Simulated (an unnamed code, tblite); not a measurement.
Forces on cis-Fe(H2O)2(hfac)2 (C10H6F12FeO6) at its PBE-D4/def2-SVP geometry. Charge 0, multiplicity 5.

The xTB rows come from tblite. Single mean-field runs in def2-TZVP are fitted with def2-universal-jkfit.

GFN2-xTB (tblite), largest force 2.05 eV/Å:

```xyz
35
positions Å, forces eV/Å
Fe    0.483   -0.295   -0.062   -0.922   -0.388    0.129
O     1.796   -2.098    0.098    0.829   -0.653   -1.022
H     2.600   -1.688   -0.288   -0.338   -0.381    0.416
H     1.402   -2.562   -0.673    0.225    0.073    0.673
O     2.550    0.416   -0.868    0.770    1.209   -0.150
H     2.687    0.892   -0.014    0.104   -0.365   -0.714
H     2.493    1.115   -1.547    0.092   -0.410    0.385
O    -0.891   -0.854    1.235   -0.517   -0.016    1.980
C    -0.932   -0.660    2.491    0.304    0.022   -0.968
C    -2.186   -1.236    3.174    0.020    0.024    0.158
F    -2.243   -2.571    2.990   -0.146    0.565    0.208
F    -3.297   -0.693    2.639    0.363   -0.337    0.374
F    -2.201   -0.997    4.504   -0.221   -0.231   -0.571
C     0.031    0.017    3.272    0.059    0.130    0.176
C     1.181    0.582    2.705   -0.342   -0.333   -0.720
C     2.190    1.316    3.600   -0.070   -0.076    0.183
F     2.371    2.580    3.158    0.065   -0.508    0.323
F     3.388    0.691    3.553   -0.395    0.415    0.147
F     1.798    1.374    4.889    0.384    0.098   -0.545
O     1.516    0.555    1.469   -0.009    0.495    1.660
H    -0.133    0.115    4.351    0.081   -0.063   -0.568
O     0.182   -1.318   -1.811   -0.222    0.194   -1.306
C    -0.499   -0.943   -2.825    0.111    0.266    0.404
C    -0.619   -2.017   -3.921   -0.320    0.104    0.069
F     0.613   -2.386   -4.338   -0.573    0.036    0.052
F    -1.313   -1.589   -4.996    0.373   -0.404    0.372
F    -1.234   -3.113   -3.432    0.276    0.271   -0.414
C    -1.107    0.307   -3.017    0.061    0.156   -0.146
C    -1.039    1.321   -2.037    0.235   -0.474    0.263
C    -1.718    2.676   -2.304   -0.220   -0.188   -0.057
F    -0.789    3.659   -2.316   -0.507   -0.299   -0.056
F    -2.608    2.955   -1.334    0.297    0.114   -0.486
F    -2.365    2.703   -3.490    0.239    0.241    0.561
O    -0.451    1.249   -0.911   -0.387    0.805   -1.324
H    -1.656    0.498   -3.946    0.302   -0.092    0.514
```

B97M-V/def2-TZVP (unnamed code), largest force 1.29 eV/Å:

```
Fe 0.059 -0.047 -0.033
O 0.305 0.011 -0.973
H -0.549 -0.404 0.365
H 0.321 0.245 0.670
O 0.028 1.009 0.159
H -0.008 -0.337 -0.759
H 0.084 -0.545 0.491
O -0.119 0.132 1.262
C 0.273 0.088 -0.521
C -0.026 -0.013 0.018
F -0.040 0.785 0.151
F 0.609 -0.370 0.369
F -0.073 -0.195 -0.825
C 0.060 0.044 0.020
C -0.222 -0.204 -0.409
C 0.003 0.016 0.025
F -0.049 -0.729 0.327
F -0.662 0.424 0.081
F 0.329 0.011 -0.792
O -0.338 0.005 1.124
H 0.119 -0.069 -0.770
O -0.641 0.361 -0.890
C 0.133 0.215 0.432
C -0.007 -0.015 -0.030
F -0.756 0.161 0.189
F 0.451 -0.354 0.638
F 0.373 0.609 -0.364
C -0.002 -0.052 -0.024
C 0.315 -0.315 0.396
C -0.018 0.031 -0.007
F -0.601 -0.514 -0.010
F 0.516 -0.093 -0.620
F 0.378 0.072 0.758
O -0.635 0.176 -1.113
H 0.390 -0.138 0.665
```

PBE0-D4/def2-TZVP (unnamed code), largest force 1.81 eV/Å:

```
Fe 0.265 -0.159 -0.072
O 0.347 -0.049 -0.973
H -0.501 -0.351 0.389
H 0.251 0.216 0.659
O 0.087 1.053 0.096
H -0.031 -0.371 -0.645
H 0.077 -0.546 0.421
O -0.300 0.122 1.781
C 0.460 0.090 -1.141
C -0.383 -0.196 0.183
F 0.010 0.830 0.152
F 0.670 -0.346 0.374
F -0.048 -0.183 -0.844
C 0.084 0.065 0.027
C -0.249 -0.324 -0.977
C 0.317 0.217 0.246
F -0.101 -0.771 0.326
F -0.730 0.406 0.073
F 0.306 -0.003 -0.812
O -0.359 0.116 1.578
H 0.093 -0.054 -0.595
O -0.878 0.391 -1.290
C 0.394 0.224 0.935
C -0.010 -0.328 -0.311
F -0.782 0.214 0.212
F 0.453 -0.332 0.661
F 0.369 0.671 -0.348
C -0.004 -0.059 -0.026
C 0.629 -0.542 0.867
C -0.183 0.421 -0.059
F -0.600 -0.581 -0.022
F 0.535 -0.148 -0.641
F 0.393 0.043 0.770
O -0.883 0.369 -1.512
H 0.301 -0.108 0.515
```

Wall time of the runs with 35 atoms in the input: B97M-V/def2-TZVP single point in the unnamed code, 23 s on one NVIDIA H100 GPU, with 2 threads; PBE0-D4/def2-TZVP single point in the unnamed code, 24 s on one NVIDIA H100 GPU, with 2 threads. They ran on 2 threads of AMD EPYC 7R13, plus one NVIDIA H100 GPU. Each time covers all that its run computed. The hosts and some GPUs were shared with other jobs. The unnamed code was a development build.
